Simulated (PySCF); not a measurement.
CBrF₃.
Cartesian coordinates in Å at the PBE0-D3(BJ)/def2-SVP level; atoms count from 1:
```xyz
5
CBrF3 angstrom
F     -0.5806   -0.6057   -1.0727
C     -0.1158    0.0041   -0.0009
F     -0.5958   -0.5922    1.0718
F     -0.5220    1.2574   -0.0114
Br     1.8142   -0.0636    0.0132
```

Level: wB97X-D/def2-SVPD in PySCF, non-relativistic, on one gas-phase PBE0-D3(BJ)/def2-SVP geometry that isn't relaxed in the solvent. The solvent is an IEF-PCM continuum (van der Waals radii × 1.2), and excitations are vertical TDDFT with non-equilibrium linear response and a frozen core. The model holds no explicit solvent molecules, cavitation or dispersion. Spin–orbit coupling is left out although an atom past zinc is present.

| run | E − E(gas) (kcal/mol) | HOMO (eV) | HOMO–LUMO gap (eV) | dipole (D) | lowest singlet (eV) | static polarisability (au) |
| --- | --- | --- | --- | --- | --- | --- |
| gas | 0.00 | -11.17 | 11.79 | 0.44 | 6.35 | 38.0 |
| P | -0.77 | -11.06 | 11.86 | 0.55 | 6.40 | 48.2 |
| Q | -0.57 | -11.08 | 11.84 | 0.52 | 6.38 | 45.3 |

Problem. The runs were made in acetone and chloroform. Which run belongs to which solvent?

Solution. P = acetone, Q = chloroform. The dielectric constants are 4.711 (chloroform), 20.49 (acetone), and the energy falls further as ε rises. The optical constants n² used for the excitations are 2.09, 1.85 in the same order. In this model the ground state sees the solvent through ε alone.

Problem. How constant is the ratio of the lowering to (ε − 1)/(2ε + 1)?

Solution. 
| solvent | (ε − 1)/(2ε + 1) | E − E(gas) (kcal/mol) | ratio (kcal/mol) | polarisation term (kcal/mol) |
| --- | --- | --- | --- | --- |
| chloroform | 0.356 | -0.57 | -1.6 | -0.59 |
| acetone | 0.464 | -0.77 | -1.7 | -0.81 |

The ratio changes by +4.6 % in size from chloroform to acetone. The polarisation term is half the interaction of the solute with the induced surface charges.

The pairwise dispersion term of wB97X-D wasn't added to the energies; at a given geometry it leaves orbitals and properties as they are.

Timing: 3 timed runs behind this (TDDFT wB97X-D/def2-SVPD; inputs of 5 atoms) took 19 to 24 s of wall time each, on one thread (processor not recorded).
